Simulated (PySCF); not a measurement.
Compound: C4H8BBr.
Atom-mapped SMILES: `[Br:1][BH:2][CH:3]1[CH2:4][CH2:5][CH2:6]1` (hydrogens: H7 on B2; H8 on C3; H9, H10 on C4; H11, H12 on C5; H13, H14 on C6)

A GFN2-xTB structure was refined with PySCF, PBE0-D3(BJ)/def2-SVP geometry optimisation, gas phase. Its GFN2-xTB values:

| coordinate | GFN2-xTB |
| --- | --- |
| Br1–B2 | 1.842 Å |
| B2–C3 | 1.555 Å |
| B2–H7 | 1.161 Å |
| C3–C4 | 1.577 Å |
| C3–C6 | 1.565 Å |
| C3–H8 | 1.102 Å |
| C4–C5 | 1.501 Å |
| C4–H9 | 1.058 Å |
| C4–H10 | 1.116 Å |
| C5–H11 | 1.073 Å |
| C5–H12 | 1.102 Å |
| Br1–B2–C3 | 120.4° |
| B2–C3–C4 | 120.5° |
| B2–C3–C6 | 121.0° |
| C3–C4–C5 | 90.6° |
| C3–C6–C5 | 89.4° |
| C4–C3–C6 | 87.5° |
| C4–C5–C6 | 91.0° |
| Br1–B2–C3–C4 | 134° |
| B2–C3–C4–C5 | -134° |
| C3–C4–C5–C6 | 9° |
| C4–C5–C6–C3 | -9° |

Task: How do these coordinates change at the PBE0-D3(BJ)/def2-SVP level?

Result: 
| coordinate | PBE0-D3(BJ)/def2-SVP (Å or °) | change |
| --- | --- | --- |
| Br1–B2 | 1.912 | +0.070 |
| B2–H7 | 1.207 | +0.046 |
| C4–H9 | 1.100 | +0.042 |
| C4–C5 | 1.539 | +0.038 |
| C5–H11 | 1.101 | +0.028 |
| C3–C6 | 1.543 | -0.022 |
| C4–H10 | 1.102 | -0.014 |
| C3–C4 | 1.571 | -0.006 |
| B2–C3 | 1.550 | -0.005 |
| C3–H8 | 1.104 | +0.002 |
| C5–H12 | 1.100 | -0.002 |
| B2–C3–C4 | 112.4 | -8.1 |
| B2–C3–C6 | 124.8 | +3.8 |
| C3–C4–C5 | 88.2 | -2.4 |
| C4–C5–C6 | 89.2 | -1.8 |
| Br1–B2–C3 | 122.0 | +1.6 |
| C4–C3–C6 | 87.9 | +0.4 |
| C3–C6–C5 | 89.2 | -0.2 |
| Br1–B2–C3–C4 | 102 | -32 |
| B2–C3–C4–C5 | -144 | -10 |
| C4–C5–C6–C3 | -18 | -9 |
| C3–C4–C5–C6 | 17 | +8 |

The energy falls by 5.0 kcal/mol over 17 energy and gradient evaluations, the largest force component goes from 0.0390 to 3.6e-04 Eh/bohr, and the atoms move by 0.303 Å rms after alignment. The bond that changes most is Br1–B2 (ends: bromine bonded to B; three-coordinate boron), which lengthens by 0.070 Å. Bonds longer at the end by more than 0.005 Å: 6 of 14; shorter: 5. Among the dihedrals that turn most is Br1–B2–C3–H8, from -100° to -138°. Rotational constants go from 7202, 1016, 936.5 to 6348, 1045, 984.6 MHz.

The run used 142 basis functions and 104 SCF cycles in all.

PBE0-D3(BJ)/def2-SVP frequencies: not computed here. One conformer, not necessarily the lowest.

Run time: the PBE0-D3(BJ)/def2-SVP geometry optimisation behind this (14 atoms in its input) took 2.5 min of wall time on one thread of Arm Neoverse V1, with a peak memory of 0.56 GiB. The host was shared, so the time is rough.
